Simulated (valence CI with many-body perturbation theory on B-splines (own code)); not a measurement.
## Sg LXVI: what the settings do

Computed by configuration interaction combined with many-body perturbation theory (CI+MBPT): five valence electrons over a frozen Dirac-Fock core [Kr], radial functions for each j: 6 s, 6 p, 5 d, 5 f, 1 g, with the one-electron correlation potential Σ1 (screened to all orders), the two-electron term Σ2, the three-electron term Σ3, Breit, model QED; selected single and double excitations, second order for the rest, scaled by the run's own slope (own B-spline code, finite nucleus).

The last digits are not significant, and no measured levels were compared; by estimate large intervals hold to a few tenths of a per cent, small ones and those within an open d or f shell to about a per cent. The list stops below the first excitations out of the core. Only levels of the ground parity were solved; by the run's estimate the other parity begins above the list, which can be wrong where configurations are misplaced.

The reference run has the lowest level (4d3/2^4 4d5/2) J=5/2 and an ionisation energy of 4538.47 eV. Its largest variational space holds 9998 state functions.

Levels are named by their leading jj configuration (3d3/2^4 stands for four electrons in 3d with j = 3/2), which in mixed levels can hold well under half, so a name can repeat and another be missing. Letters in brackets count levels of one name in rising energy.

Changed runs:
A. correlating orbitals by l 3 3 3 3 1 → 4 4 0 0 0
B. orbitals per symmetry with explicit Σ2 and valence Breit (the others get mean screening factors) 5 → 7
C. lowest core n in screening and Σ2 2 → 1
D. closed core [Kr] → [Kr] 4d1 (bad on purpose)

Excitation energies of the reference run in cm⁻¹, and shifts in cm⁻¹:

```
                      Level  Reference      A         B     C
(4d3/2^3 4d5/2^2) J=5/2 [a]     886700   -894      +4.1  -0.1
(4d3/2^3 4d5/2^2) J=7/2 [a]     944574   -104      +2.0  -0.2
(4d3/2^3 4d5/2^2) J=3/2 [a]     954911    +28      +1.1  -0.2
   (4d3/2^3 4d5/2^2) J=11/2     955824   -353      +1.1  -0.2
    (4d3/2^3 4d5/2^2) J=9/2     983729   +332      +0.9  -0.2
(4d3/2^3 4d5/2^2) J=5/2 [b]    1005040   +899      +0.3  -0.2
(4d3/2^3 4d5/2^2) J=7/2 [b]    1024810   +908      -0.6  -0.3
    (4d3/2^3 4d5/2^2) J=1/2    1032060  +1253         0  -0.3
(4d3/2^3 4d5/2^2) J=3/2 [b]    1126660  +2276      -4.9  -0.3
    (4d3/2^2 4d5/2^3) J=5/2    1823620  -1162      +5.4  -0.3
    (4d3/2^2 4d5/2^3) J=7/2    1872880   -473      +4.6  -0.3
     Ionisation energy (eV)    4538.47  -0.31  +0.00072     0
```

Run D: It gave no result: the perturbation theory needs a core of closed shells. The program said: "the core must hold closed shells only".

Run times: 4 of the runs behind this took 28 to 49 s of wall time each, on one thread of Intel Xeon Platinum 8488C (Sapphire Rapids). The hosts were shared with other jobs.
